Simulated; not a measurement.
Values are calculated unless marked as measured or tabulated.
All-electron atom: Yb II in [Xe] 4f14 6s1. Level of theory: scalar-relativistic Kohn-Sham, MS2 meta-GGA, spin-polarised, spherical densities, finite nucleus; open shells are filled with parallel spins first (spin-orbit coupling, left out, can overturn this in heavy ions); meta-GGA in the generalised Kohn-Sham scheme; Fermi nuclear charge, rms radius 5.3108 fm (a radial shooting solver on a logarithmic mesh with Libxc functionals).

Unscreened Slater integrals over Kohn-Sham orbitals (cm^-1). They are taken over the spin-up orbitals. Empty in this configuration: 5d.

integral,value
"F0(4f,4f)",265720
"F2(4f,4f)",122300
"F4(4f,4f)",76029
"F6(4f,4f)",54508
"F0(4f,6s)",72963
"G3(4f,6s)",2645.1
"F0(4f,5p)",163860
"F2(4f,5p)",54640
"G2(4f,5p)",29646
"G4(4f,5p)",22327
"F0(4f,5s)",188200
"G3(4f,5s)",35253
"F0(4f,5d)",96528
"F2(4f,5d)",19273
"F4(4f,5d)",8938.4
"G1(4f,5d)",10267
"G3(4f,5d)",7411.3
"G5(4f,5d)",5430.2
"F0(6s,6s)",56082
"F0(6s,5p)",69786
"G1(6s,5p)",5527.8
"F0(6s,5s)",70959
"G0(6s,5s)",2750.0
"F0(6s,5d)",61376
"G2(6s,5d)",23419
"F0(5p,5p)",136460
"F2(5p,5p)",73014
"F0(5p,5s)",147810
"G1(5p,5s)",97518
"F0(5p,5d)",90418
"F2(5p,5d)",37364
"G1(5p,5d)",40655
"G3(5p,5d)",24492
"F0(5s,5s)",163250
"F0(5s,5d)",93320
"G2(5s,5d)",22835
"F0(5d,5d)",71899
"F2(5d,5d)",34994
"F4(5d,5d)",22263

The run behind this took 0.32 s of wall time on one thread (processor not recorded).
